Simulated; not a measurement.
Species: Db70+. Configuration: [Ar] 3d10 4s2 4p5.

Method: scalar-relativistic Kohn-Sham, PBE, spin-polarised, spherical densities, point nucleus; open shells are filled with parallel spins first (spin-orbit coupling, left out, can overturn this in heavy ions); computed with a radial shooting solver on a logarithmic mesh with Libxc functionals.

Energy parts (hartree):
total: -35052.7452
kinetic: 45692.5976
electron-nucleus: -85671.2332
Hartree: 5340.4540
exchange-correlation: -414.5636

Orbitals (lengths in bohr, moments of r in powers of bohr; r(max) is where P^2 peaks):
orbital,occ.,eigenvalue (hartree),r(max),<1/r>
1s up,1,-6137.088,0.006166,162.0
1s down,1,-6137.021,0.006166,162.0
2s up,1,-1346.359,0.03861,38.20
2s down,1,-1346.321,0.03862,38.20
2p up,3,-1087.361,0.03473,28.76
2p down,3,-1087.306,0.03474,28.76
3s up,1,-471.0462,0.1100,13.99
3s down,1,-470.9921,0.1100,13.99
3p up,3,-400.2954,0.1163,11.43
3p down,3,-400.2364,0.1163,11.43
3d up,5,-354.2112,0.09543,10.41
3d down,5,-354.1555,0.09544,10.41
4s up,1,-227.4872,0.2333,6.725
4s down,1,-227.2478,0.2332,6.728
4p up,3,-201.3859,0.2511,5.780
4p down,2,-201.1414,0.2511,5.780
4d up,0,-183.0108,0.2463,5.336
4d down,0,-182.7807,0.2462,5.336
5s up,0,-133.3749,0.4121,3.914
5s down,0,-133.2702,0.4122,3.912
5p up,0,-121.2091,0.4420,3.476
5p down,0,-121.1108,0.4421,3.475

The highest occupied level is 4p down at -5473.3 eV. The density falls to 0.001 e/bohr^3 at r = 0.67 bohr. For comparison, the ionisation energy in NIST's Atomic Spectra Database is 5350 eV (theoretical). In exact Kohn-Sham theory the highest level is minus the ionisation energy, but local and semilocal functionals leave it too shallow, through self-interaction and a potential that decays too fast; potentials with the right tail come closer.

The run behind this needed 0.22 s of wall time on one thread (processor not recorded).
